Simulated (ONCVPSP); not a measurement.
**Scattering properties, ONCV potential for Pa**

Pa, optimised norm-conserving Vanderbilt (ONCV), made with ONCVPSP 4.0.1 (PBEsol, scalar-relativistic). Core [Xe] 4f14 5d10, reference 5f1 6s2 6p6 6d2 7s2. Waves: 6s+7s: rc 2.50 bohr, ncon 3, nbas 8, qcut 5.6 1/bohr, 2 projectors; 6p: rc 2.80 bohr, ncon 4, nbas 7, qcut 5.6 1/bohr, 2 projectors, debl 1.9 Ha; 6d: rc 3.55 bohr, ncon 3, nbas 7, qcut 4.9 1/bohr, 1 projector; 5f: rc 1.50 bohr, ncon 5, nbas 9, qcut 9.3 1/bohr, 1 projector. Local part: polynomial inside 1.25 bohr (lpopt 5, dvloc0 -1 Ha). Core correction: Teter function, fcfact 5.25, rcfact 1.05.

The phase is arctan(r·R′/R) of the radial function R(r), unwrapped; energies in Ha, scanned from -3 to 5 Ha. A pole is an energy at which the radial function vanishes at the test radius. The pseudo phase is shifted by a multiple of π to meet the all-electron one at the reference energy, and phase errors are pseudo minus all-electron; the curves can meet again beyond the range given. Levels narrower than the energy grid can be missing from the lists of poles. Where the grid stepped over a known ghost or core level, its pole and its step of π were put in at the level’s energy.

Problem. For each channel, where are the poles, and over which energies does the pseudopotential scatter like the atom?

Solution.

| channel | radius (bohr) | reference energy (Ha) | poles, all-electron | poles, pseudo | unbroken range about the reference energy with phases within 0.05 rad | phase error 1 Ha above the reference energy (rad) |
| --- | --- | --- | --- | --- | --- | --- |
| s | 2.53 | -0.17 | -1.63, 2.69 | -1.63, 2.59 | below 3.7 | -0.002 |
| p | 2.84 | -0.90 | -0.71, 2.66 | -1.19, -0.71, 2.65 | -1.2 to 4.2 | +0.000 |
| d | 3.60 | -0.12 | 0.12, 2.06 | -0.33, 0.12, 2.09, 4.95 | -0.3 to 0.6 | +0.176 |
| f | 1.52 | -0.19 | 1.32 | 1.34 | below 3.9 | +0.001 |

Note: ghosts flagged at negative energy: s at -196.9 eV, p at -32.5 eV, d at -9.2 eV; no localised positive-energy state flagged. A true bound ghost makes a file unfit for plane-wave use.

Phases in the p channel:

| E (Ha) | all-electron | pseudo |
| --- | --- | --- |
| -2.98 | 1.378 | 4.520 |
| -2.54 | 1.351 | 4.492 |
| -2.10 | 1.306 | 4.447 |
| -1.66 | 1.210 | 4.351 |
| -1.22 | 0.695 | 3.795 |
| -0.78 | -1.504 | -1.504 |
| -0.34 | -1.763 | -1.763 |
| 0.10 | -1.994 | -1.994 |
| 0.54 | -2.780 | -2.780 |
| 0.98 | -4.156 | -4.156 |
| 1.42 | -4.487 | -4.487 |
| 1.86 | -4.605 | -4.605 |
| 2.30 | -4.671 | -4.672 |
| 2.74 | -4.721 | -4.722 |
| 3.18 | -4.767 | -4.769 |
| 3.62 | -4.823 | -4.830 |
| 4.06 | -4.918 | -4.946 |
| 4.50 | -5.202 | -5.445 |
| 4.94 | -6.877 | -7.348 |

Run time: the ONCVPSP run behind this needed 6.2 s on one thread (processor not recorded).
